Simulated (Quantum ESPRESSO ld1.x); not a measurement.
Input (ld1.x (Quantum ESPRESSO 7.5)):

```
 &input
    atom='Cf',
    iswitch=1,
    rel=1,
    dft='REVPBE',
    config='[He]',
    verbosity='high',
    prefix='ld1',
    max_out_wfc=37,
    file_charge='ld1.rho',
 /
```

Command: `OMP_NUM_THREADS=1 ld1.x < ld1.in > ld1.out`

It prints:

```
     Program LD1 v.7.5 starts

     --------------------------- All-electron run ----------------------------

     scalar relativistic calculation

     atomic number is 98.00
     dft =REVPBE   lsd =0 sic =0 latt =0  beta=0.20 tr2=1.0E-14
     Exchange-correlation= REVPBE
                           (   1   4   4   4   0   0   0)
     mesh =2149 r(mesh) =  99.38811 a.u. xmin = -8.00 dx = 0.00800
     1 Ry =  13.60569312 eV, c = 137.03599908

     n l     nl                  e(Ry)          e(Ha)          e(eV)
     1 0     1S 1( 2.00)  -11092.709044813   -5546.354522407-150923.9951664

     final scf error:  4.1E-15 reached in  18 iterations

     Etot =  -22458.290464 Ry,  -11229.145232 Ha, -305560.608119 eV

     Ekin =   32079.030483 Ry,   16039.515242 Ha,  436457.444438 eV
     Encl =  -54689.756064 Ry,  -27344.878032 Ha, -744092.037981 eV
     Eh   =     313.933254 Ry,     156.966627 Ha,    4271.279517 eV
     Exc  =    -161.498137 Ry,     -80.749069 Ha,   -2197.294093 eV

     normalization and overlap integrals

     s(1S/1S) =  1.000000  <r> =   0.0123  <r2> =    0.0002  r(max) =   0.0072

     ------------------------ End of All-electron run ------------------------
```

Run on one thread of a shared host, so times are rough (Intel(R) Xeon(R) Processor @ 2.60GHz): 0.59 s of CPU time, 0.62 s wall, 18 iterations on 2149 mesh points.
